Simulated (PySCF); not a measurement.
Someone meant to run CASSCF(10,8)/STO-3G (PySCF) on C₅H₁₂Se, singlet, geometry from GFN2-xTB.

PySCF was given this input:
```python
from pyscf import gto, scf, mcscf
import numpy

mol = gto.Mole()
mol.atom = '''
    Se    0.26222981   -0.06533534    0.97131463
    C     1.40408263   -0.98414946   -0.35676167
    C     0.68478520   -2.01040394   -1.20889155
    H     2.16567545   -1.46361149    0.26170818
    H     1.88334566   -0.21461260   -0.96277665
    H    -0.02045887   -1.53706490   -1.88782292
    H     0.14173952   -2.71480500   -0.58254788
    H     1.40883311   -2.56431474   -1.80517902
    C    -0.89375482    1.14049556   -0.14393306
    C    -2.12872514    0.41495735   -0.64940141
    C    -0.10522776    1.80278489   -1.25677960
    H    -1.19250803    1.89404833    0.59306107
    H    -2.80443243    1.12538668   -1.12448787
    H    -1.86664439   -0.34666069   -1.37968853
    H    -2.65422598   -0.06423792    0.17395192
    H     0.79564474    2.27317375   -0.86686121
    H    -0.71599860    2.57135212   -1.72859342
    H     0.17625550    1.08064127   -2.02085715
'''
mol.basis = 'sto-3g'
mol.verbose = 4
mol.build()

mf = scf.RHF(mol)
mf.kernel()
mc = mcscf.CASSCF(mf, 10, 8)
mc.fix_spin_(ss=0.0)
mc.kernel()
occ = numpy.linalg.eigvalsh(mc.fcisolver.make_rdm1(mc.ci, mc.ncas, mc.nelecas))[::-1]
ss = mc.fcisolver.spin_square(mc.ci, mc.ncas, mc.nelecas)[0]
print('natural occupations', occ.round(4), ' <S^2>', round(ss, 4))
```

Output, abridged:

```
PySCF version 2.14.0

[INPUT] verbose = 4
[INPUT] num. atoms = 18
[INPUT] num. electrons = 76
[INPUT] charge = 0
[INPUT] spin (= nelec alpha-beta = 2S) = 0
[INPUT] symmetry False subgroup None
[INPUT] Mole.unit = angstrom
[INPUT] Symbol           X                Y                Z      unit          X                Y                Z       unit  Magmom
[...]
nuclear repulsion = 461.562582481769
number of shells = 35
number of NR pGTOs = 165
number of NR cGTOs = 55
basis = sto-3g
ecp = {}

******** <class 'pyscf.scf.hf.RHF'> ********
method = RHF
initial guess = minao
damping factor = 0
level_shift factor = 0
DIIS = <class 'pyscf.scf.diis.CDIIS'>
diis_start_cycle = 1
diis_space = 8
diis_damp = 0
SCF conv_tol = 1e-09
SCF conv_tol_grad = None
SCF max_cycles = 50
direct_scf = True
direct_scf_tol = 1e-13
Set gradient conv threshold to 3.16228e-05
Initial guess from minao.
init E= -2564.87993719714
[...]
cycle= 1 E= -2567.44894175029  delta_E= -2.57  |g|= 0.485  |ddm|= 4.83
[...]
cycle= 2 E= -2567.58539291562  delta_E= -0.136  |g|= 0.142  |ddm|= 1.17
[...]
cycle= 3 E= -2567.59233614678  delta_E= -0.00694  |g|= 0.0326  |ddm|= 0.233
[...]
cycle= 4 E= -2567.592943188  delta_E= -0.000607  |g|= 0.00522  |ddm|= 0.0757
[...]
cycle= 5 E= -2567.59295722546  delta_E= -1.4e-05  |g|= 0.000786  |ddm|= 0.0121
[...]
cycle= 6 E= -2567.59295755247  delta_E= -3.27e-07  |g|= 0.000245  |ddm|= 0.00155
[...]
cycle= 7 E= -2567.59295758594  delta_E= -3.35e-08  |g|= 4.69e-05  |ddm|= 0.000514
[...]
cycle= 8 E= -2567.59295758766  delta_E= -1.72e-09  |g|= 1.65e-05  |ddm|= 0.000126
[...]
cycle= 9 E= -2567.59295758784  delta_E= -1.8e-10  |g|= 3.27e-06  |ddm|= 4.02e-05
[...]
Extra cycle  E= -2567.59295758785  delta_E= -8.19e-12  |g|= 1.38e-06  |ddm|= 6.42e-06
converged SCF energy = -2567.59295758785

******** <class 'pyscf.mcscf.mc1step.CASSCF'> ********
CAS (4e+4e, 10o), ncore = 34, nvir = 11
max_cycle_macro = 50
max_cycle_micro = 4
conv_tol = 1e-07
conv_tol_grad = None
orbital rotation max_stepsize = 0.02
orbital rotation threshold for CI restart = 0.01
augmented hessian ah_max_cycle = 30
augmented hessian ah_conv_tol = 1e-12
augmented hessian ah_linear dependence = 1e-14
augmented hessian ah_level shift = 1e-08
augmented hessian ah_start_tol = 2.5
augmented hessian ah_start_cycle = 3
augmented hessian ah_grad_trust_region = 3
kf_trust_region = 3
kf_interval = 4
ci_response_space = 4
ci_grad_trust_region = 3
with_dep4 0
natorb = False
canonicalization = True
sorting_mo_energy = False
[...]
CASCI E = -2567.61773984096  S^2 = 0.0000000
[...]
               |grad[o]|=0.00767  |grad[c]|=0.012  |ddm|=0.00302  |maxRot[o]|=0.236
macro iter  11 ( 21 JK    4 micro), CASSCF E = -2567.66932984253  dE = -2.26053089e-07  S^2 = 0.0000000
               |grad[o]|=0.00744  |grad[c]|=0.0119  |ddm|=0.00259  |maxRot[o]|=0.108
macro iter  12 ( 21 JK    4 micro), CASSCF E = -2567.66929127702  dE =  3.85655030e-05  S^2 = 0.0000000
               |grad[o]|=0.00749  |grad[c]|=0.012  |ddm|=0.00264  |maxRot[o]|=0.0335
macro iter  13 ( 17 JK    4 micro), CASSCF E = -2567.67077880824  dE = -1.48753121e-03  S^2 = 0.0000000
               |grad[o]|=0.00756  |grad[c]|=0.00784  |ddm|=0.00284  |maxRot[o]|=0.0688
macro iter  14 ( 17 JK    4 micro), CASSCF E = -2567.67100024433  dE = -2.21436098e-04  S^2 = 0.0000000
               |grad[o]|=0.00408  |grad[c]|=0.00519  |ddm|=0.00175  |maxRot[o]|=0.0228
macro iter  15 ( 14 JK    4 micro), CASSCF E = -2567.67116436109  dE = -1.64116752e-04  S^2 = 0.0000000
               |grad[o]|=0.00334  |grad[c]|=0.0051  |ddm|=0.00157  |maxRot[o]|=0.0371
macro iter  16 ( 11 JK    4 micro), CASSCF E = -2567.67130391417  dE = -1.39553084e-04  S^2 = 0.0000000
               |grad[o]|=0.00248  |grad[c]|=0.003  |ddm|=0.00134  |maxRot[o]|=0.036
macro iter  17 ( 13 JK    4 micro), CASSCF E = -2567.67136356709  dE = -5.96529189e-05  S^2 = 0.0000000
               |grad[o]|=0.00144  |grad[c]|=0.00109  |ddm|=0.000822  |maxRot[o]|=0.026
macro iter  18 ( 10 JK    2 micro), CASSCF E = -2567.67136834798  dE = -4.78089214e-06  S^2 = 0.0000000
               |grad[o]|=0.000383  |grad[c]|=0.000434  |ddm|=0.000291  |maxRot[o]|=0.00693
macro iter  19 (  6 JK    1 micro), CASSCF E = -2567.67136854446  dE = -1.96477686e-07  S^2 = 0.0000000
               |grad[o]|=7.12e-05  |grad[c]|=0.000355  |ddm|=3.69e-05  |maxRot[o]|=0.00579
macro iter  20 (  1 JK    1 micro), CASSCF E = -2567.67136854450  dE = -3.81987775e-11  S^2 = 0.0000000
               |grad[o]|=2.37e-05  |grad[c]|=1.25e-05  |ddm|=    0  |maxRot[o]|=    0
1-step CASSCF converged in  20 macro (341 JK  72 micro) steps
CASSCF canonicalization
Density matrix diagonal elements [1.978607   1.95970963 1.96235667 1.98138078 0.03928263 0.03783684
 0.00733693 0.00401887 0.01672855 0.01274212]
CASSCF energy = -2567.67136854450
CASCI E = -2567.67136854450  E(CI) = -13.4278689871217  S^2 = 0.0000000
natural occupations [1.9818e+00 1.9784e+00 1.9644e+00 1.9580e+00 4.0900e-02 3.6200e-02
 1.9400e-02 1.9300e-02 1.2000e-03 5.0000e-04]  <S^2> 0.0
```

Task: What went wrong, and how is it mended?

Result: The numbers of orbitals and electrons are swapped; PySCF takes orbitals first. The run ends without an error, but with the wrong result: -2567.67137 Eh against -2567.65424 Eh for the correct input (-10.75 kcal/mol). Mend: CASSCF(mf, 8, 10).
```diff
 mf.kernel()
-mc = mcscf.CASSCF(mf, 10, 8)
+mc = mcscf.CASSCF(mf, 8, 10)
 mc.fix_spin_(ss=0.0)
```
